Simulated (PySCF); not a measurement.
Isomers of C5H7ClN2Si, one GFN2-xTB conformer each. Single-point energies are computed at PBE0/pcSseg-1 (PySCF, gas phase, no added dispersion term), electronic only.

Problem. Rank them by PBE0/pcSseg-1 energy, lowest first (kJ/mol).
A. `[Cl:1][CH2:2][SiH2:3][c:4]1[cH:5][cH:6][n:7][cH:8][n:9]1` with Cl1–C2–Si3–C4 180°, C2–Si3–C4–C5 180°
B. `[CH2:1]=[CH:2][c:3]1[c:4]([Cl:5])[n:6][cH:7][n:8]1[SiH3:9]` with C1–C2–C3–C4 -3°
C. `[SiH3:1][NH:2][c:3]1[cH:4][cH:5][c:6]([Cl:7])[n:8][cH:9]1` with Si1–N2–C3–C4 2°
D. `[Cl:1][CH2:2][SiH2:3][c:4]1[n:5][cH:6][cH:7][cH:8][n:9]1` with Cl1–C2–Si3–C4 180°, C2–Si3–C4–N5 0°
E. `[Cl:1][CH2:2][SiH2:3][c:4]1[cH:5][n:6][cH:7][cH:8][n:9]1` with Cl1–C2–Si3–C4 180°, C2–Si3–C4–C5 180°
F. `[CH2:1]=[N:2][Si:3]([Cl:4])([C:5]#[C:6][CH3:7])[N:8]=[CH2:9]` with C1–N2–Si3–Cl4 -127°, N2–Si3–N8–C9 110°

Solution. C (0.0), D (56.7), F (57.0), A (57.2), B (69.6), E (75.4).

As drawn, the lowest has an N–H bond, which the highest lacks; the highest has an Si–C bond, which the lowest lacks. Neighbours about 10 kJ/mol apart or less (ClC[SiH2]c1ncccn1 and C=N[Si](Cl)(C#CC)N=C; C=N[Si](Cl)(C#CC)N=C and ClC[SiH2]c1ccncn1; C=Cc1c(Cl)ncn1[SiH3] and ClC[SiH2]c1cnccn1) can change places with a better method, another conformer or zero-point energy. GFN2-xTB itself gives, in the same order: 0.0, 170.5, 250.8, 167.4, 32.7, 187.1. Both levels put the same isomer lowest; measured from each level's own lowest isomer, the values differ by up to 193.8 kJ/mol (C=N[Si](Cl)(C#CC)N=C: 250.8 against 57.0).

Problem. Which frontier levels, dipoles and rotational constants go with these structures?

Solution. 
| SMILES | HOMO (eV, PBE0/pcSseg-1) | LUMO (eV) | dipole (D) | A, B, C (MHz) |
| --- | --- | --- | --- | --- |
| [SiH3]Nc1ccc(Cl)nc1 | -6.37 | -0.97 | 4.58 | 4642, 504.6, 457.5 |
| ClC[SiH2]c1ncccn1 | -7.57 | -1.49 | 4.70 | 4114, 498.0, 447.8 |
| C=N[Si](Cl)(C#CC)N=C | -7.11 | -1.24 | 2.59 | 1276, 749.6, 701.2 |
| ClC[SiH2]c1ccncn1 | -7.40 | -1.69 | 2.26 | 4084, 494.1, 444.2 |
| C=Cc1c(Cl)ncn1[SiH3] | -6.28 | -1.01 | 4.66 | 2037, 877.0, 617.6 |
| ClC[SiH2]c1cnccn1 | -7.25 | -1.75 | 2.33 | 4084, 495.2, 445.2 |

Timing: 6 timed runs behind this (PBE0/pcSseg-1 NMR shielding; inputs of 16 atoms) needed 35 to 79 s of wall time each (median 66 s), on one thread of Arm Neoverse N1 or Arm Neoverse V1. The hosts were shared with other jobs, which can slow a run.
